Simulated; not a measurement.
Species: the californium ion Cf42+. Configuration: [Kr] 4d10 4f10 (the NIST ground configuration). All-electron calculation, scalar-relativistic Kohn-Sham, LB94 model potential, spin-polarised, spherical densities, finite nucleus; open shells are filled with parallel spins first (spin-orbit coupling, left out, can overturn this in heavy ions); Fermi nuclear charge, rms radius 5.84 fm (estimated from 0.836 A^(1/3) + 0.57 fm). Program: a radial shooting solver on a logarithmic mesh with Libxc functionals.

Normalised radial functions P(r) = r R(r), r in bohr:

```
   r/bohr * 4s down, o 4d up, + 4d down (the largest magnitude, 2.25, reaches the edge; | marks zero, & curves that meet)
0.0008561                             &   *
 0.001257                             &    *
 0.001831                             &     *
 0.002688                             &      *
 0.003946                             &       *
 0.005793                             &      *
 0.008505                             &    *
  0.01239                             |&
  0.01819                        *    | &
   0.0267                   *         |   &
   0.0392                   *         |       &
  0.05755                             *            &
  0.08382                             |             *&
   0.1231                             |       &    *
   0.1807                   &         |
   0.2652  *  &                       |
   0.3894          & *                |
   0.5717                       &  *  |
   0.8327                            &*
    1.222                             &
```

4s down: eigenvalue -3297.4 eV, 3 radial nodes at r = 0.0137, 0.0580, 0.156 bohr, <r> = 0.283 bohr, 90 % of the charge inside 0.403 bohr. 4d up: eigenvalue -2445.1 eV, 1 radial node at r = 0.150 bohr, <r> = 0.309 bohr, 90 % of the charge inside 0.453 bohr. 4d down: eigenvalue -2437.8 eV, 1 radial node at r = 0.149 bohr, <r> = 0.310 bohr, 90 % of the charge inside 0.453 bohr.

Run time: the run behind this needed 0.29 s of wall time on one thread (processor not recorded).
